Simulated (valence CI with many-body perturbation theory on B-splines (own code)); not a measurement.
E1 transitions of Ds⁷⁷⁺

Calculated by relativistic CI+MBPT: five valence electrons over a frozen Dirac-Fock core [Ar] 3d10, a basis of 11 s, 11 p, 10 d, 8 f, 5 g, 2 h functions for each j, with the one-electron correlation potential Σ1, the two-electron term Σ2, the three-electron term Σ3, Breit, model QED; selected CI, second order for the rest, scaled by the run's own slope (own B-spline code, finite nucleus).

No measured spectrum was set against this ion. As an estimate, large intervals hold to a few tenths of a per cent, small ones and those within an open d or f shell to about a per cent. Among the levels kept, up to 2300 cm⁻¹ of a level comes from second order outside the variational space, and about a tenth of that is noise between levels of different J, which matters for small intervals.

Lines 151 to 200 of 564 in falling wavelength, among levels below 2203.7 eV, chosen from the strongest by gf and those to the six lowest levels. Wavelengths and rates use the calculated energies. Electric multipoles are in the length gauge, E1 and E2 with the static RPA response of the core. Weak lines are less certain than strong ones. Lines between different terms over intervals too small for the method are left out, as are lines whose strength nearly cancels. Where a level lies close to another of its J and parity, the split of strength between their lines is uncertain. The highest levels of a list are the least certain.

Levels are named by their leading jj configuration (3d3/2^4 stands for four electrons in 3d with j = 3/2), which in mixed levels can hold well under half, so a name can repeat and another be missing. Letters in brackets count levels of one name in rising energy.

| λ vac (Å) | Upper | Lower | A (s⁻¹) | S (a.u.) |
| --- | --- | --- | --- | --- |
| 33.84 | (4s^2 4p1/2 4d5/2 4f7/2) J=7/2 [b] | (4s^2 4p1/2 4d5/2^2) J=5/2 | 9.48e+11 | 1.45e-01 |
| 33.83 | (4s^2 4p1/2 4d5/2 4f7/2) J=5/2 [b] | (4s^2 4p1/2 4d5/2^2) J=5/2 | 2.02e+11 | 2.32e-02 |
| 33.83 | (4s 4p1/2^2 4d3/2 4f7/2) J=5/2 [b] | (4s 4p1/2^2 4d3/2 4d5/2) J=5/2 [b] | 2.24e+11 | 2.57e-02 |
| 33.81 | (4s 4p1/2^2 4d3/2 4f7/2) J=7/2 [a] | (4s 4p1/2^2 4d3/2 4d5/2) J=5/2 [a] | 4.84e+11 | 7.38e-02 |
| 33.78 | (4s^2 4p1/2 4d3/2 4f7/2) J=9/2 [a] | (4s^2 4p1/2 4d3/2 4d5/2) J=7/2 [a] | 5.03e+11 | 9.56e-02 |
| 33.77 | (4s 4p1/2^2 4d3/2 4f7/2) J=5/2 [a] | (4s 4p1/2^2 4d3/2 4d5/2) J=3/2 [a] | 5.07e+11 | 5.79e-02 |
| 33.68 | (4s 4p1/2^2 4d3/2 4f7/2) J=9/2 [b] | (4s 4p1/2^2 4d3/2 4d5/2) J=7/2 [b] | 4.74e+11 | 8.93e-02 |
| 33.66 | (4s^2 4p1/2 4d5/2 4f7/2) J=5/2 [b] | (4s^2 4p1/2 4d5/2^2) J=3/2 | 1.03e+12 | 1.16e-01 |
| 33.66 | (4s^2 4p1/2 4d3/2 4f7/2) J=5/2 [b] | (4s^2 4p1/2 4p3/2 4f5/2) J=3/2 [b] | 1.90e+11 | 2.14e-02 |
| 33.62 | (4s^2 4p1/2 4d3/2 4f7/2) J=7/2 [a] | (4s^2 4p1/2 4d3/2 4d5/2) J=7/2 [a] | 2.06e+11 | 3.09e-02 |
| 33.62 | (4s^2 4p1/2 4d3/2 4f7/2) J=3/2 | (4s^2 4p1/2 4d3/2 4d5/2) J=3/2 [a] | 2.90e+11 | 2.18e-02 |
| 33.57 | (4s^2 4p1/2 4p3/2 4f7/2) J=5/2 [a] | (4s^2 4p1/2 4p3/2 4d5/2) J=3/2 [a] | 6.92e+11 | 7.76e-02 |
| 33.56 | (4s^2 4p1/2 4d5/2 4f7/2) J=9/2 [b] | (4s^2 4p1/2 4d5/2^2) J=9/2 | 9.08e+10 | 1.69e-02 |
| 33.55 | (4s 4p1/2^2 4d3/2 4f7/2) J=9/2 [a] | (4s 4p1/2^2 4d3/2 4d5/2) J=7/2 [a] | 4.80e+11 | 8.95e-02 |
| 33.54 | (4s 4p1/2^2 4d3/2 4f7/2) J=3/2 | (4s 4p1/2^2 4d3/2 4d5/2) J=3/2 [b] | 1.72e+11 | 1.28e-02 |
| 33.53 | (4s 4p1/2^2 4d5/2^2) J=7/2 | (4s^2 4p1/2 4p3/2 4f5/2) J=5/2 [b] | 8.28e+10 | 1.23e-02 |
| 33.52 | (4s^2 4p1/2 4p3/2 4f7/2) J=7/2 [b] | (4s^2 4p1/2 4p3/2 4d5/2) J=5/2 [a] | 2.40e+11 | 3.56e-02 |
| 33.51 | (4s^2 4p1/2 4d5/2 4f7/2) J=7/2 [b] | (4s^2 4p1/2 4d5/2^2) J=9/2 | 9.31e+10 | 1.38e-02 |
| 33.50 | (4s^2 4p1/2 4d3/2 4f7/2) J=5/2 [a] | (4s^2 4p1/2 4d3/2 4d5/2) J=5/2 [a] | 2.70e+11 | 3.00e-02 |
| 33.49 | (4s 4p1/2^2 4p3/2 4f7/2) J=7/2 [b] | (4s 4p1/2^2 4p3/2 4d5/2) J=7/2 [b] | 7.91e+10 | 1.17e-02 |
| 33.49 | (4s^2 4p1/2 4d5/2 4f7/2) J=11/2 [b] | (4s^2 4p1/2 4d5/2^2) J=9/2 | 1.56e+12 | 3.47e-01 |
| 33.43 | (4s 4p1/2^2 4p3/2 4f7/2) J=9/2 [b] | (4s 4p1/2^2 4p3/2 4d5/2) J=7/2 [b] | 5.80e+11 | 1.07e-01 |
| 33.39 | (4s^2 4p1/2 4d3/2 4f7/2) J=11/2 | (4s^2 4p1/2 4d3/2 4d5/2) J=9/2 | 5.00e+11 | 1.10e-01 |
| 33.37 | (4s 4p1/2^2 4p3/2 4f7/2) J=3/2 | (4s 4p1/2^2 4p3/2 4d5/2) J=3/2 [a] | 2.85e+11 | 2.09e-02 |
| 33.31 | (4s^2 4p1/2 4d3/2 4f7/2) J=7/2 [b] | (4s^2 4p1/2 4p3/2 4f5/2) J=5/2 [b] | 2.38e+11 | 3.47e-02 |
| 33.30 | (4s 4p1/2^2 4p3/2 4f7/2) J=5/2 [a] | (4s 4p1/2^2 4p3/2 4d5/2) J=5/2 [a] | 2.19e+11 | 2.40e-02 |
| 33.29 | (4s^2 4p1/2 4d5/2 4f7/2) J=9/2 [b] | (4s^2 4p1/2 4d5/2^2) J=7/2 | 1.74e+12 | 3.18e-01 |
| 33.08 | (4s 4p1/2^2 4d3/2 4f7/2) J=11/2 | (4s 4p1/2^2 4d3/2 4d5/2) J=9/2 | 4.36e+11 | 9.34e-02 |
| 33.00 | (4s^2 4p1/2 4p3/2 4f7/2) J=11/2 | (4s^2 4p1/2 4p3/2 4d5/2) J=9/2 | 7.86e+11 | 1.67e-01 |
| 32.96 | (4s^2 4p3/2^2 4d5/2) J=9/2 | (4s^2 4p1/2 4d5/2^2) J=7/2 | 1.41e+11 | 2.49e-02 |
| 32.92 | (4s^2 4p1/2 4d3/2 4f7/2) J=9/2 [b] | (4s^2 4p1/2 4p3/2 4f5/2) J=7/2 [b] | 4.50e+11 | 7.92e-02 |
| 32.84 | (4s^2 4p1/2 4p3/2 4f7/2) J=9/2 [b] | (4s^2 4p1/2 4p3/2 4d5/2) J=9/2 | 2.06e+11 | 3.60e-02 |
| 32.81 | (4s 4p1/2^2 4p3/2 4f7/2) J=11/2 | (4s 4p1/2^2 4p3/2 4d5/2) J=9/2 | 7.21e+11 | 1.51e-01 |
| 32.78 | (4s^2 4p1/2 4d5/2 4f7/2) J=3/2 [b] | (4s^2 4p1/2 4d5/2^2) J=5/2 | 2.40e+11 | 1.67e-02 |
| 32.75 | (4s^2 4p1/2 4p3/2 4f7/2) J=9/2 [a] | (4s^2 4p1/2 4p3/2 4d5/2) J=7/2 [a] | 8.97e+11 | 1.55e-01 |
| 32.66 | (4s 4p1/2^2 4d3/2 4f7/2) J=7/2 [b] | (4s 4p1/2^2 4d3/2 4d5/2) J=7/2 [a] | 8.48e+10 | 1.17e-02 |
| 32.58 | (4s^2 4p1/2 4p3/2 4f7/2) J=5/2 [b] | (4s^2 4p1/2 4p3/2 4d5/2) J=5/2 [a] | 2.77e+11 | 2.83e-02 |
| 32.53 | (4s^2 4p1/2 4p3/2 4f7/2) J=7/2 [a] | (4s^2 4p1/2 4p3/2 4d5/2) J=7/2 [a] | 1.12e+11 | 1.52e-02 |
| 32.48 | (4s 4p1/2^2 4p3/2 4f7/2) J=9/2 [b] | (4s 4p1/2^2 4p3/2 4d5/2) J=7/2 [a] | 1.82e+11 | 3.09e-02 |
| 32.35 | (4s 4p1/2^2 4p3/2 4f7/2) J=9/2 [a] | (4s 4p1/2^2 4p3/2 4d5/2) J=9/2 | 1.94e+11 | 3.24e-02 |
| 32.12 | (4s^2 4p1/2 4p3/2 4f7/2) J=3/2 | (4s^2 4p1/2 4p3/2 4d5/2) J=3/2 [a] | 2.44e+11 | 1.60e-02 |
| 29.26 | (4s^2 4p1/2 4d5/2 4f5/2) J=9/2 [b] | (4s^2 4p1/2 4p3/2 4f7/2) J=7/2 [a] | 1.84e+11 | 2.27e-02 |
| 28.35 | (4s 4p1/2^2 4d5/2^2) J=5/2 | (4s 4p1/2^2 4p3/2 4d5/2) J=3/2 [b] | 7.40e+11 | 4.99e-02 |
| 28.31 | (4s 4p1/2^2 4d3/2 4d5/2) J=7/2 [b] | (4s 4p1/2^2 4p3/2 4d3/2) J=5/2 [b] | 3.63e+11 | 3.25e-02 |
| 28.19 | (4s 4p1/2^2 4p3/2 4d5/2) J=3/2 [a] | (4s 4p1/2^2 4p3/2^2) J=3/2 | 7.86e+11 | 3.48e-02 |
| 28.17 | (4s^2 4p1/2 4d5/2 4f5/2) J=9/2 [a] | (4s^2 4p1/2 4p3/2 4f5/2) J=9/2 | 1.35e+11 | 1.49e-02 |
| 28.13 | (4s^2 4p1/2 4d5/2 4f5/2) J=7/2 [a] | (4s^2 4p1/2 4p3/2 4f5/2) J=9/2 | 1.10e+11 | 9.70e-03 |
| 28.07 | (4s^2 4p1/2 4d5/2 4f7/2) J=11/2 [a] | (4s^2 4p1/2 4p3/2 4f7/2) J=9/2 [b] | 1.53e+11 | 2.01e-02 |
| 28.04 | (4s 4p1/2^2 4d5/2^2) J=9/2 | (4s 4p1/2^2 4p3/2 4d5/2) J=7/2 [b] | 1.01e+12 | 1.10e-01 |
| 28.02 | (4s 4p1/2^2 4d3/2 4d5/2) J=5/2 [b] | (4s 4p1/2^2 4p3/2 4d3/2) J=5/2 [b] | 4.31e+11 | 2.81e-02 |

The calculation behind this took 5.4 min of wall time on one thread of Arm Neoverse V1. The host was shared with other jobs, which can slow a run.
